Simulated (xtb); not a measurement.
xtb input:

```bash
xtb mol.xyz --gfn 1 --sp --chrg -1 --uhf 0
```
mol.xyz:
```
17

C      2.53958586    -0.15530217    -0.00402140
C      1.23564468    -0.58956396    -0.21485079
C      0.04394341     0.12132755    -0.25763907
C      0.06670004     1.61330760    -0.12858270
C     -1.27678525    -0.55565852    -0.41537526
C     -2.16641315    -0.59885392     0.84782084
H      3.37127886    -0.84632942    -0.07127278
H      2.77430958     0.87785691     0.22603921
H      1.12617557    -1.66697834    -0.38035431
H     -0.87124083     2.06196026    -0.48611689
H      0.88982220     2.04942576    -0.71909753
H      0.21879963     1.99125850     0.90089572
H     -1.89016529    -0.07730280    -1.20730235
H     -1.11420646    -1.59051643    -0.74484935
H     -2.35844197     0.41299606     1.21686169
H     -1.66188793    -1.14897173     1.64714782
H     -3.14049674    -1.07493837     0.65393922
```

Predict the final energy.

-18.77369 Eh (GFN1-xTB).

It need not be the lowest isomer of its formula. Whether it binds its extra electron was not tested at this geometry.
